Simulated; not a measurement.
The rutherfordium anion Rf- inside a hard spherical wall (all orbitals vanish at R), configuration held at [Rn] 5f14 6d3 7s2 and not refilled when levels cross. Calculated with a radial shooting solver on a logarithmic mesh with Libxc functionals: scalar-relativistic Kohn-Sham, LDA (Slater exchange, VWN5 correlation), spin-polarised, spherical densities, point nucleus; open shells are filled with parallel spins first (spin-orbit coupling, left out, can overturn this in heavy ions). Eigenvalues in eV for spin up, with the zero of energy where the potential of the charges vanishes at infinity; a dash marks a level that is unbound or too diffuse for the functional's potential to be trusted. A positive occupied level is held by the wall or, in an anion where self-interaction has pushed it up, behind a barrier. The pressure on the wall is -dE/dV.

R (bohr)	E (hartree)	kinetic (hartree)	e(6p)	e(5f)	e(7s)	e(7p, empty)	e(6d)	e(7d, empty)	pressure (GPa)
12	-38506.3290	48566.026	-27.864	-11.545	-1.290	2.552	2.580	4.994	0.0422
10	-38506.3204	48566.046	-27.291	-10.958	-0.900	3.161	3.053	6.757	0.163
8	-38506.2919	48566.156	-26.104	-9.740	-0.073	4.519	4.054	10.223	0.972
7	-38506.2515	48566.323	-24.965	-8.563	0.789	5.944	5.048	13.454	2.81
4	-38505.2014	48570.224	-14.796	2.430	13.780	27.108	16.249	49.905	183
2.5	-38496.8193	48603.106	13.293	32.836	79.735	119.63	55.843	171.70	6580
2	-38479.7401	48666.970	53.144	68.731	179.84	244.15	111.25	319.10	35500
1.5	-38409.8939	48908.986	188.64	162.63	485.98	600.88	287.05	714.78	293000

Time and hardware: 8 timed runs behind this took 0.46 to 0.6 s of wall time each (median 0.52 s), on one thread (processor not recorded).
